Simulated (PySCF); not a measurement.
The aim was a calculation of ethylenediamine (C₂H₈N₂), singlet, geometry from GFN2-xTB with SVWN5/3-21G in PySCF.

The PySCF input:
```python
from pyscf import gto, scf, dft

mol = gto.M(
    atom='''
N 
C  1 1.453357
C  2 1.528104 1 109.927058
N  3 1.453357 2 109.927058 1 173.163656
H  1 1.013896 2 110.345291 3 -178.347655
H  1 1.015222 5 107.735390 2 120.386064
H  2 1.104994 1 113.406166 5 59.509483
H  2 1.092167 7 107.820805 1 119.686540
H  3 1.092167 4 108.126712 2 118.345298
H  3 1.104994 9 107.820805 4 -122.976499
H  4 1.013896 3 110.345291 9 -60.002357
H  4 1.015222 11 107.735390 3 120.386063
''',
    basis='3-21g',
    verbose=4,
)

mf = dft.RKS(mol)
mf.xc = 'lda,vwn'
mf.kernel
print('E =', mf.e_tot)
```

It wrote (shortened):

```
PySCF version 2.14.0

[INPUT] verbose = 4
[INPUT] num. atoms = 12
[INPUT] num. electrons = 34
[INPUT] charge = 0
[INPUT] spin (= nelec alpha-beta = 2S) = 0
[INPUT] symmetry False subgroup None
[INPUT] Mole.unit = angstrom
[INPUT] Symbol           X                Y                Z      unit          X                Y                Z       unit  Magmom
[INPUT]  1 N      0.000000000000   0.000000000000   0.000000000000 AA    0.000000000000   0.000000000000   0.000000000000 Bohr   0.0
[INPUT]  2 C      1.453357000000   0.000000000000   0.000000000000 AA    2.746446691220   0.000000000000   0.000000000000 Bohr   0.0
[INPUT]  3 C      1.974170852095   0.000000000000   1.436612253283 AA    3.730642233558   0.000000000000   2.714803705899 Bohr   0.0
[INPUT]  4 N      3.418395074674  -0.162640715430   1.439923151528 AA    6.459830476697  -0.307346408866   2.721060396809 Bohr   0.0
[INPUT]  5 H     -0.352508241322  -0.027411675026  -0.950248198466 AA   -0.666144032750  -0.051800558415  -1.795708845463 Bohr   0.0
[INPUT]  6 H     -0.351081735000   0.847063378128   0.435776270656 AA   -0.663448326488   1.600717794811   0.823497803125 Bohr   0.0
[INPUT]  7 H      1.892312169561   0.858634279113  -0.539515777234 AA    3.575951742652   1.622583628686  -1.019537058853 Bohr   0.0
[INPUT]  8 H      1.793151489683  -0.913514121318  -0.492808695969 AA    3.388565215356  -1.726291500214  -0.931273467186 Bohr   0.0
[INPUT]  9 H      1.535405711678  -0.849000852118   1.965300687569 AA    2.901496285165  -1.604379090025   3.713880051925 Bohr   0.0
[INPUT] 10 H      1.635290229641   0.923539582724   1.939848085576 AA    3.090250668198   1.745236876543   3.665781605001 Bohr   0.0
[INPUT] 11 H      3.767785390633  -0.190754494305   2.391301688898 AA    7.120082484435  -0.360473751267   4.518905273226 Bohr   0.0
[INPUT] 12 H      3.861070143776   0.621432508693   0.970941625566 AA    7.296365119471   1.174337246331   1.834813755259 Bohr   0.0

nuclear repulsion = 132.41192282188
number of shells = 36
number of NR pGTOs = 84
number of NR cGTOs = 52
basis = 3-21g
ecp = {}
E = 0
```

Problem. Diagnose this run.

Solution. mf.kernel was named but not called. No SCF is run; the script ends without an error and prints an energy of 0. Mend: mf.kernel().
```diff
 mf.xc = 'lda,vwn'
-mf.kernel
-print('E =', mf.e_tot)
+mf.kernel()
```
The mended run converges to -187.79096 Eh.
